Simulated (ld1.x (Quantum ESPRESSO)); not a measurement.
# Plane-wave convergence, TM potential for Ra

ld1.x (Quantum ESPRESSO) 7.5 input, shortened:

```
&input
   title='Ra', zed=88., rel=1, dft='PBE', iswitch=3,
   config='[Rn] 6d0 7s2 7p0'
 /
 &inputp
   pseudotype=2, tm=.true., lloc=-1, rcloc=4.10,
   nlcc=.false.
 /
3
7S  1  0   2.00   0.00  4.15  4.15  0.0
7P  2  1   0.00   0.00  3.40  3.40  0.0
6D  3  2   0.00   0.00  3.50  3.50  0.0
 &test
   configts(1)='6d0 7s2 7p0'
 /
```

The pseudo-atom Hamiltonian at the reference potential is diagonalised in spherical Bessel functions j_l(qr) that vanish at 20 bohr, with q² up to the cutoff. All-electron valence levels (Ry): 7s -0.2412, 7p -0.0741, 6d -0.0964.

Task: How do the lowest levels (Ry) of each channel move with the cutoff, and are there ghosts?

Result:

```tsv
cutoff (Ry)	s #1	p #1	p #2	d #1	f #1	Σ f·Δε (mRy)
8	-0.2412	-0.1806	0.0208	-0.0963	0.0838	0.2
10	-0.2412	-0.2127	0.0143	-0.0964	0.0838	0.1
400	-0.2412	-1.4115	-0.0740	-0.0964	0.0838	0.0
```

Result: ghost state, extra bound levels that the all-electron valence spectrum of the same l lacks: p at -19.2 eV (a true bound ghost makes a file unfit for plane-wave use); 10 mRy is reached at 6 Ry and 1 mRy at 6 Ry.

The cutoffs count occupied waves only; the empty 7p level needs 21 Ry at the loose tolerance. Its largest configuration-test error is +412 meV.

The run behind this took 3.1 s of wall time on one thread (processor not recorded).
